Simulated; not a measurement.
Input (CAM-B3LYP/def2-TZVPD):

Input:
```yaml
crystal:
  periodic: [false, false, false]
  atoms:
    - {symbol: C, position_ang: [-2.26223709, -0.10724821, -0.05405423]}
    - {symbol: C, position_ang: [-0.77427014, -0.15619781, 0.09161600]}
    - {symbol: C, position_ang: [-0.02846144, -0.97415679, 0.89580600]}
    - {symbol: C, position_ang: [1.38504663, -0.75285681, 0.78739689]}
    - {symbol: C, position_ang: [1.82344582, 0.23121678, -0.08984316]}
    - {symbol: S, position_ang: [0.34607524, 0.86923333, -0.77764906]}
    - {symbol: H, position_ang: [-2.67690430, 0.87302419, 0.21154013]}
    - {symbol: H, position_ang: [-2.73589117, -0.84876885, 0.59727969]}
    - {symbol: H, position_ang: [-2.58962956, -0.31703641, -1.07983506]}
    - {symbol: H, position_ang: [-0.48139608, -1.71704952, 1.54980464]}
    - {symbol: H, position_ang: [2.08547466, -1.34244566, 1.37806655]}
basis:
  gaussian:
    orbitals: def2-TZVPD
hamiltonian:
  xc: {name: CAM-B3LYP}
total_charge: -1
output: {forces: true}
```

End of the output:

```
integrals: 0.30 GiB planned
1421 factors; their error is unknown
integrals: 0.34 GiB planned
558 factors; integrals over basis functions are off by at most 3.6e-5 eV
mean field: 2.66 GiB planned
mean field evaluation 1: about -16094.2862 eV, gradient 4.9e1 eV
mean field evaluation 2: about -16090.1188 eV, gradient 6.3e1 eV
mean field evaluation 4: about -16100.3011 eV, gradient 4.8e0 eV
mean field evaluation 8: about -16100.3619 eV, gradient 3.8e-1 eV
mean field evaluation 16: about -16100.3646 eV, gradient 8.0e-3 eV
mean field -16100.36455153 eV, -591.6774840498 hartree, gradient 5.0e-5 eV, S^2 0.000000; 0 other end points of the search recorded, 0 dependent functions left out
the calculation of the forces begins
reference -16100.36469679 eV, -591.6774893879 hartree; 26, 26 occupied and 250, 250 virtual orbitals, 1421 factors
Total energy: -16100.36469679 eV, -591.6774893879 hartree
Atom 0 at    -2.262237    -0.107248    -0.054054 Å, force    -0.019440     0.025574    -0.024881 eV/Å
Atom 1 at    -0.774270    -0.156198     0.091616 Å, force     0.380471    -0.090257     0.108889 eV/Å
Atom 2 at    -0.028461    -0.974157     0.895806 Å, force    -0.126301     0.282162    -0.268560 eV/Å
Atom 3 at     1.385047    -0.752857     0.787397 Å, force     0.060098     0.197514    -0.177956 eV/Å
Atom 4 at     1.823446     0.231217    -0.089843 Å, force    -0.436194    -0.198060     0.153042 eV/Å
Atom 5 at     0.346075     0.869233    -0.777649 Å, force     0.026414    -0.271409     0.251901 eV/Å
Atom 6 at    -2.676904     0.873024     0.211540 Å, force     0.040896    -0.053979    -0.006774 eV/Å
Atom 7 at    -2.735891    -0.848769     0.597280 Å, force     0.042778     0.032759    -0.027298 eV/Å
Atom 8 at    -2.589630    -0.317036    -1.079835 Å, force     0.036574     0.004960     0.057183 eV/Å
Atom 9 at    -0.481396    -1.717050     1.549805 Å, force     0.027007     0.032992    -0.028578 eV/Å
Atom 10 at     2.085475    -1.342446     1.378067 Å, force    -0.032304     0.037745    -0.036967 eV/Å
Dipole moment:    -1.305552    -0.278682     0.168585 e Å
```

It need not be the lowest isomer of its formula. Whether it binds its extra electron was not tested at this geometry.
